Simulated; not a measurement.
A set of 12 reactions (hydrogenolysis), with CCSD(T)/CBS values in kJ/mol:

```csv
reaction,ΔE
`CC(C)[O][GaH2]` + H₂ → `CC[O][GaH2]` + CH₄,-47.4
`NCC(O)(F)F` + H₂ → `CC(O)(F)F` + NH₃,-94.2
`N[Si](O)(S)Cl` + H₂ → `N[SiH](O)Cl` + H₂S,43.6
`O[CH2][In]([OH])[Cl]` + H₂ → `O[CH2][InH][OH]` + HCl,104.0
`C[Se][SiH2]N` + H₂ → `N[SiH2][SeH]` + CH₄,-74.1
`NC(O)CO` + H₂ → `OCCO` + NH₃,-57.0
`O[Si@H](Cl)[Si@H](F)Cl` + H₂ → `F[SiH](Cl)[SiH2]Cl` + H₂O,77.1
`Cl[Si]1(Cl)CC1` + H₂ → `Cl[SiH]1CC1` + HCl,71.5
`S[CH]([GaH2])[SeH]` + H₂ → `S[CH2][GaH2]` + H₂Se,-56.5
`N[Si](F)(S)I` + H₂ → `N[SiH](S)I` + H–F,122.6
`C=CCC(C#N)(C#N)C#N` + H₂ → `CC(C#N)(C#N)C#N` + `C=C`,-46.5
`C[C@H]1O[C@@H]1Cl` + H₂ → `ClC1CO1` + CH₄,-46.1
```

Isolated molecules relaxed with PBE0-D4/def2-TZVP; ΔE leaves out vibrations. CCSD(T)/CBS is the MP2 limit (def2-TZVPP, def2-QZVPP) plus CCSD(T) − MP2 in def2-TZVPP, frozen cores. This one scheme is used for every species. DFT in def2-TZVPP. B3LYP here is the variant with VWN-RPA as its local correlation; programs differ in this. Elements past krypton have def2 core potentials. For Ga, I, In, Se outer-core shells are correlated without core-valence functions, which leaves a few kJ/mol of doubt a bond. Scalar relativity is left out up to krypton. One conformer a species, not always the lowest. Close contacts that the SMILES don't draw, and that count in the energies: Ga···S 2.61 Å in `S[CH]([GaH2])[SeH]`; Ga···S 2.62 Å in `S[CH2][GaH2]`.

Q: Give the mean, mean absolute and largest difference (level minus CCSD(T)/CBS, kJ/mol) for: PBE-D4, r2SCAN-D4, PBE0-D4, ωB97M-V, B2PLYP, PBE, r2SCAN, PBE0, B3LYP, MP2/def2-QZVPP, SCS-MP2/def2-QZVPP, HF/CBS(def2), MP2/CBS(def2), CCSD/CBS(def2). (An estimate is asked.)

A: The calculation gave: 
| level | mean | mean absolute | largest |
| --- | --- | --- | --- |
| PBE-D4 | 2.2 | 3.1 | 8.7 |
| r2SCAN-D4 | 2.9 | 4.4 | 10.5 |
| PBE0-D4 | -1.2 | 2.6 | -4.8 |
| ωB97M-V | -0.2 | 3.0 | -7.2 |
| B2PLYP | -4.6 | 5.2 | -10.5 |
| PBE | -4.0 | 4.6 | -10.0 |
| r2SCAN | 1.3 | 4.3 | 9.9 |
| PBE0 | -6.6 | 6.6 | -12.2 |
| B3LYP | -10.1 | 10.1 | -18.0 |
| MP2/def2-QZVPP | 5.5 | 5.5 | 9.8 |
| SCS-MP2/def2-QZVPP | 0.7 | 1.9 | 3.2 |
| HF/CBS(def2) | -18.3 | 18.5 | -36.9 |
| MP2/CBS(def2) | 6.3 | 6.3 | 11.2 |
| CCSD/CBS(def2) | -4.5 | 4.5 | -7.8 |

The largest T1 diagnostic in the set is 0.015, for `O[CH2][InH][OH]` (customary mark 0.02).

CCSD(T)/CBS is a level of theory with its own doubt, and the functionals carry their triple-zeta basis error, so these figures describe this set and don't rank the functionals.

Wall-clock times of runs on species here (2 to 15 atoms): PBE-D4/def2-TZVPP single point (33 runs), 0.1 to 10 s each on 2 to 4 threads, plus one NVIDIA H100 GPU for 2 of the runs; CCSD(T)/def2-QZVPP single point (10 runs), 0.15 to 20 s each on 2 threads, plus one NVIDIA H100 GPU for 2 of the runs; MP2/def2-QZVPP single point (23 runs), 6.5 s to 1.7 min each on 2 to 4 threads, plus one NVIDIA H100 GPU for 2 of the runs; PBE0-D4/def2-TZVP vibrational analysis (31 runs), 0.15 s to 12 min each on 2 to 4 threads, plus one NVIDIA H100 GPU for 2 of the runs. They ran on various AMD EPYC, Arm Neoverse and Intel Xeon processors (where recorded). Some hosts and some GPUs were shared, so the times are rough. The program was a development build.
